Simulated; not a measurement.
Nudged elastic band run: BBrH₄O

input.yaml

```yaml
crystal:
  periodic: [false, false, false]
  atoms:
    - { symbol: B, position_ang: [-0.130634, -0.484268, -0.026273] }
    - { symbol: O, position_ang: [-0.489399, 0.161299, 1.098166] }
    - { symbol: H, position_ang: [-1.118281, -0.303478, 1.64661] }
    - { symbol: H, position_ang: [0.655419, 0.064403, -0.741736] }
    - { symbol: H, position_ang: [-0.59333, -1.564641, -0.275019] }
    - { symbol: Br, position_ang: [0.730339, 3.237646, 1.850865] }
    - { symbol: H, position_ang: [0.194185, 1.944739, 1.587185] }
basis:
  gaussian: { orbitals: def2-SVP }
hamiltonian:
  xc: { name: BHLYP }
  dispersion: d4
neb:
  order_check: false
  images: 8
  f_tol: 0.05
  max_iterations: 60
  climbing: false
  final_atoms:
    - { symbol: B, position_ang: [0.00739635, 0.36732629, 0.05233657] }
    - { symbol: O, position_ang: [-0.16129753, -0.10184232, 1.60570347] }
    - { symbol: H, position_ang: [-1.04096527, 0.13983789, 1.91199191] }
    - { symbol: H, position_ang: [1.13580675, 0.07255683, -0.21778219] }
    - { symbol: H, position_ang: [-0.89214931, -0.18487333, -0.51328588] }
    - { symbol: Br, position_ang: [-0.25940491, 2.36641039, 0.15288502] }
    - { symbol: H, position_ang: [0.45891291, 0.39628425, 2.14794909] }
  initial_path:
    images:
      - { positions_ang: [[-0.130634, -0.484268, -0.026273], [-0.489399, 0.161299, 1.098166], [-1.118281, -0.303478, 1.64661], [0.655419, 0.064403, -0.741736], [-0.59333, -1.564641, -0.275019], [0.730339, 3.237646, 1.850865], [0.194185, 1.944739, 1.587185]] }
      - { positions_ang: [[-0.08576566, -0.38912762, -0.0090597], [-0.40401282, 0.14382712, 1.25342035], [-1.1020008, -0.27487093, 1.7389551], [0.76670827, 0.02806621, -0.6737141], [-0.66022994, -1.24072426, -0.35663], [0.59265816, 3.01008876, 1.57704261], [0.14094179, 1.77844073, 1.60978373]] }
      - { positions_ang: [[-0.04089732, -0.29398723, 0.00815361], [-0.31862664, 0.12635523, 1.40867469], [-1.08572061, -0.24626386, 1.8313002], [0.87799754, -0.00827059, -0.60569219], [-0.72712988, -0.91680752, -0.438241], [0.45497732, 2.78253151, 1.30322022], [0.08769859, 1.61214245, 1.63238247]] }
      - { positions_ang: [[0.00397102, -0.19884685, 0.02536691], [-0.23324046, 0.10888335, 1.56392904], [-1.06944041, -0.21765679, 1.9236453], [0.98928681, -0.04460738, -0.53767029], [-0.79402981, -0.59289078, -0.519852], [0.31729648, 2.55497427, 1.02939784], [0.03445538, 1.44584418, 1.6549812]] }
      - { positions_ang: [[0.04883936, -0.10370646, 0.04258021], [-0.14785428, 0.09141146, 1.71918338], [-1.05316021, -0.18904972, 2.0159904], [1.10057608, -0.08094417, -0.46964838], [-0.86092975, -0.26897404, -0.60146299], [0.17961564, 2.32741702, 0.75557545], [-0.01878783, 1.27954591, 1.67757993]] }
      - { positions_ang: [[0.06417607, -0.00908488, 0.05131461], [-0.11139856, 0.06217354, 1.77557644], [-1.04456958, -0.1397924, 2.04547728], [1.1539525, -0.08003819, -0.41143129], [-0.8941319, -0.11566652, -0.62793709], [0.06964409, 2.23061307, 0.56691101], [0.01062639, 1.10749538, 1.73988706]] }
      - { positions_ang: [[0.04998114, 0.08501791, 0.0515701], [-0.12387331, 0.02116958, 1.7331082], [-1.0436685, -0.06988482, 2.01210594], [1.14941606, -0.04188944, -0.36301902], [-0.89363625, -0.13296823, -0.59927429], [-0.01261816, 2.2645624, 0.46340451], [0.12269802, 0.9296926, 1.84190256]] }
      - { positions_ang: [[0.03578621, 0.1791207, 0.05182559], [-0.13634805, -0.01983439, 1.69063995], [-1.04276742, 2.275e-05, 1.97873459], [1.14487963, -0.00374068, -0.31460674], [-0.8931406, -0.15026993, -0.57061149], [-0.09488041, 2.29851173, 0.35989801], [0.23476965, 0.75188982, 1.94391807]] }
      - { positions_ang: [[0.02159128, 0.2732235, 0.05208108], [-0.14882279, -0.06083835, 1.64817171], [-1.04186634, 0.06993032, 1.94536325], [1.14034319, 0.03440807, -0.26619446], [-0.89264496, -0.16757163, -0.54194868], [-0.17714266, 2.33246106, 0.25639152], [0.34684128, 0.57408703, 2.04593358]] }
      - { positions_ang: [[0.00739635, 0.36732629, 0.05233657], [-0.16129753, -0.10184232, 1.60570347], [-1.04096527, 0.13983789, 1.91199191], [1.13580675, 0.07255683, -0.21778219], [-0.89214931, -0.18487333, -0.51328588], [-0.25940491, 2.36641039, 0.15288502], [0.45891291, 0.39628425, 2.14794909]] }
```

Run as:

```bash
$ dft run input.yaml --threads 1 --pin off --max-ram 2048MiB --backend cpu --events-out ev --progress --plain --runs-dir out
```

Output, in part (warnings, iteration lines, the closing report on the highest movable image, with atoms numbered from 0):

```
NEB end point (image 0): max|allowed force component| = 2.059e-2 eV/Å (the criterion of neb.relax_end_points is 1.000e-2)
NEB end point (image 9): max|allowed force component| = 2.043e-2 eV/Å (the criterion of neb.relax_end_points is 1.000e-2)
NEB iter   1: max|band force component| = 6.794e0 eV/Å  barrier→ = 2.6710 eV  barrier← = 2.4854 eV  Δτ_max = 0.1977 Å  (245 SCF iters)
NEB iter   2: max|band force component| = 3.300e0 eV/Å  barrier→ = 1.3872 eV  barrier← = 1.2016 eV  Δτ_max = 0.1976 Å  (234 SCF iters)
NEB iter   3: max|band force component| = 1.214e0 eV/Å  barrier→ = 1.0932 eV  barrier← = 0.9076 eV  Δτ_max = 0.1999 Å  (239 SCF iters)
NEB iter   4: max|band force component| = 1.692e0 eV/Å  barrier→ = 1.1635 eV  barrier← = 0.9779 eV  Δτ_max = 0.0996 Å  (238 SCF iters)
NEB iter   5: max|band force component| = 1.641e0 eV/Å  barrier→ = 1.1242 eV  barrier← = 0.9386 eV  Δτ_max = 0.0794 Å  (245 SCF iters)
NEB iter   6: max|band force component| = 1.450e0 eV/Å  barrier→ = 1.0540 eV  barrier← = 0.8684 eV  Δτ_max = 0.0750 Å  (243 SCF iters)
NEB iter   7: max|band force component| = 1.306e0 eV/Å  barrier→ = 1.0364 eV  barrier← = 0.8508 eV  Δτ_max = 0.1007 Å  (226 SCF iters)
NEB iter   8: max|band force component| = 1.049e0 eV/Å  barrier→ = 1.0129 eV  barrier← = 0.8273 eV  Δτ_max = 0.1002 Å  (230 SCF iters)
NEB iter   9: max|band force component| = 7.000e-1 eV/Å  barrier→ = 1.0373 eV  barrier← = 0.8517 eV  Δτ_max = 0.1019 Å  (234 SCF iters)
NEB iter  10: max|band force component| = 7.653e-1 eV/Å  barrier→ = 1.0959 eV  barrier← = 0.9103 eV  Δτ_max = 0.0501 Å  (240 SCF iters)
NEB iter  11: max|band force component| = 1.117e0 eV/Å  barrier→ = 1.0510 eV  barrier← = 0.8654 eV  Δτ_max = 0.0251 Å  (232 SCF iters)
NEB iter  12: max|band force component| = 2.430e-1 eV/Å  barrier→ = 1.0337 eV  barrier← = 0.8481 eV  Δτ_max = 0.0503 Å  (217 SCF iters)
NEB iter  13: max|band force component| = 2.255e-1 eV/Å  barrier→ = 1.0192 eV  barrier← = 0.8336 eV  Δτ_max = 0.0498 Å  (223 SCF iters)
NEB iter  14: max|band force component| = 1.898e-1 eV/Å  barrier→ = 1.0092 eV  barrier← = 0.8236 eV  Δτ_max = 0.0154 Å  (231 SCF iters)
NEB iter  15: max|band force component| = 8.778e-2 eV/Å  barrier→ = 1.0116 eV  barrier← = 0.8260 eV  Δτ_max = 0.0073 Å  (204 SCF iters)
NEB iter  16: max|band force component| = 3.832e-2 eV/Å  barrier→ = 1.0108 eV  barrier← = 0.8252 eV  Δτ_max = 0.0000 Å  (380 SCF iters)
Total energy: -72822.66795388 eV, -2676.1836863279 hartree
Atom 0 at     0.027465     0.003735     0.178446 Å, force    -0.073374    -0.375353     0.066706 eV/Å
Atom 1 at    -0.089215    -0.098806     1.615836 Å, force     0.012993    -0.223625    -0.072472 eV/Å
Atom 2 at    -0.985300    -0.267561     1.906474 Å, force    -0.027352    -0.045321    -0.026556 eV/Å
Atom 3 at     1.125917    -0.121510    -0.255049 Å, force     0.002788    -0.016412     0.020693 eV/Å
Atom 4 at    -0.964749    -0.145556    -0.465494 Å, force    -0.005998    -0.059884    -0.017869 eV/Å
Atom 5 at     0.085351     2.449439     0.552533 Å, force     0.015394     0.235620     0.309727 eV/Å
Atom 6 at     0.048829     1.235958     1.607052 Å, force     0.075549     0.484975    -0.280229 eV/Å
Dipole moment:    -0.339287    -0.373719     0.310607 e Å
```

It converged. No image climbed, so the highest image needn't sit at the top of the path. The orbitals stay closed-shell, which can raise the energy where a bond breaks towards radicals; this wasn't checked here.

Final band (atoms are numbered from 1 in the order of the input):

```json
{"image": "0", "path coordinate (Å)": "0.00", "energy (kcal/mol)": "0.0", "Br6–H7 (Å)": "1.42", "B1–Br6 (Å)": "4.26", "O2–H7 (Å)": "1.97"}
{"image": "1", "path coordinate (Å)": "0.53", "energy (kcal/mol)": "0.2", "Br6–H7 (Å)": "1.42", "B1–Br6 (Å)": "4.14", "O2–H7 (Å)": "1.98"}
{"image": "2", "path coordinate (Å)": "1.06", "energy (kcal/mol)": "0.6", "Br6–H7 (Å)": "1.42", "B1–Br6 (Å)": "3.98", "O2–H7 (Å)": "2.04"}
{"image": "3", "path coordinate (Å)": "1.59", "energy (kcal/mol)": "1.3", "Br6–H7 (Å)": "1.42", "B1–Br6 (Å)": "3.74", "O2–H7 (Å)": "2.13"}
{"image": "4", "path coordinate (Å)": "2.13", "energy (kcal/mol)": "2.4", "Br6–H7 (Å)": "1.42", "B1–Br6 (Å)": "3.40", "O2–H7 (Å)": "2.17"}
{"image": "5", "path coordinate (Å)": "2.66", "energy (kcal/mol)": "7.0", "Br6–H7 (Å)": "1.43", "B1–Br6 (Å)": "2.93", "O2–H7 (Å)": "1.86"}
{"image": "6", "path coordinate (Å)": "3.19", "energy (kcal/mol)": "23.3", "Br6–H7 (Å)": "1.61", "B1–Br6 (Å)": "2.47", "O2–H7 (Å)": "1.34"}
{"image": "7", "path coordinate (Å)": "3.72", "energy (kcal/mol)": "9.7", "Br6–H7 (Å)": "2.09", "B1–Br6 (Å)": "2.13", "O2–H7 (Å)": "0.99"}
{"image": "8", "path coordinate (Å)": "4.25", "energy (kcal/mol)": "4.8", "Br6–H7 (Å)": "2.63", "B1–Br6 (Å)": "2.02", "O2–H7 (Å)": "0.96"}
{"image": "9", "path coordinate (Å)": "4.78", "energy (kcal/mol)": "4.3", "Br6–H7 (Å)": "2.89", "B1–Br6 (Å)": "2.02", "O2–H7 (Å)": "0.96"}
```

The run took 6.1 min on 1 thread of Arm Neoverse V1 (shared host), peak memory 0.16 GiB.
